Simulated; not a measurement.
`NC#C[O][GeH3]` → `NC#CO` + `[GeH2]`  (germylene loss)

Isolated molecules relaxed with PBE0-D4/def2-TZVP; ΔE leaves out vibrations. CCSD(T)/CBS is the MP2 limit (def2-TZVPP, def2-QZVPP) plus CCSD(T) − MP2 in def2-TZVPP, frozen cores. DFT in def2-TZVPP. B3LYP here is the variant with VWN-RPA as its local correlation; programs differ in this. For Ge outer-core shells are correlated without core-valence functions, which leaves a few kJ/mol of doubt a bond. Scalar relativity is left out up to krypton. One conformer a species, not always the lowest.

`NC#C[O][GeH3]`:

```xyz
10

N    -2.637    0.808    0.175
C    -1.306    0.629    0.355
C    -0.129    0.528    0.581
O     1.143    0.430    0.838
Ge    2.083   -0.708   -0.220
H    -3.198   -0.011    0.357
H    -2.887    1.233   -0.705
H     1.472   -2.103   -0.042
H     1.947   -0.203   -1.662
H     3.511   -0.603    0.322
```

`NC#CO`:

```xyz
7

N    -0.546   -0.329    1.456
C    -0.043   -0.057    0.232
C     0.314    0.200   -0.885
O     0.841    0.455   -2.058
H    -0.433   -1.285    1.758
H    -0.280    0.323    2.178
H     0.146    0.694   -2.681
```

`[GeH2]`:

Z-matrix (Å, degrees):
```
Ge
H 1 1.595
H 1 1.594 2 90.6
```

Problem. Is it downhill or uphill in electronic energy at CCSD(T)/CBS, and by how much? (Estimate.)

Solution. The calculation gave: Uphill: ΔE = +48.0 kcal/mol.

Problem. What do these levels give: r2SCAN-D4, B3LYP-D4, ωB97X-V, PBE0, HF/def2-QZVPP, HF/CBS(def2)? (Estimate.)

Solution. The calculation gave: r2SCAN-D4 51.2, B3LYP-D4 44.7, ωB97X-V 49.6, PBE0 46.7, HF/def2-QZVPP 44.2, HF/CBS(def2) 44.2 kcal/mol.

Largest T1 diagnostic among the species: 0.013.

The D4 term adds +2.6 kcal/mol with B3LYP and +1.4 kcal/mol with PBE0; it sums over pairs of atoms, weighted by their polarisabilities, and B3LYP, whose exchange is more repulsive, gets the larger term. In def2-TZVPP, CCSD(T) changes the Hartree–Fock value by +5.5 kcal/mol (the triples alone add +1.3 kcal/mol) and MP2 changes it by +10.0 kcal/mol.

Wall-clock times of runs on species here (3 to 10 atoms): PBE0-D4/def2-TZVPP single point (3 runs), 0.55 to 2.4 s each on 2 to 4 threads; r2SCAN-D4/def2-TZVPP single point (3 runs), 1.2 to 4 s each on 2 to 4 threads; wB97X-V/def2-TZVPP single point (3 runs), 1.4 to 6 s each on 2 to 4 threads; MP2/def2-QZVPP single point (2 runs), 7.5 to 18 s each on 2 to 4 threads; PBE0-D4/def2-TZVP relaxation (3 runs), 2.7 to 20 s each on 2 to 4 threads; PBE0-D4/def2-TZVP vibrational analysis (2 runs), 3 to 39 s each on 2 threads. They ran on Arm Neoverse V2 or Intel Xeon Platinum 8488C (where recorded). Some hosts were shared, and the program was a development build.
